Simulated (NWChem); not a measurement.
```tsv
	SMILES	formula	geometry optimised at
A	[Cl][Bi]([Cl])[F]	BiCl2F	PBE-D3(BJ)/def2-SVP
B	[InH]([SiH3])[SiH3]	InSi2H7	PBE0/def2-SVP
C	[CH3][InH][CH3]	C2H7In	PBE0/def2-SVP
D	CO[Si]C	C2H6OSi, singlet	B3LYP/6-31G* (spherical d)
```

### Question
Rank by lowest singlet excitation energy, lowest first, as NWChem gives it at LDA (Slater exchange, VWN5)/def2-SVP, TDA; def2 core potentials past Kr. Flexible species stand in one conformer each, which need not be the lowest.

### Answer
B (3.24 eV), D (3.49 eV), C (4.20 eV), A (4.63 eV)
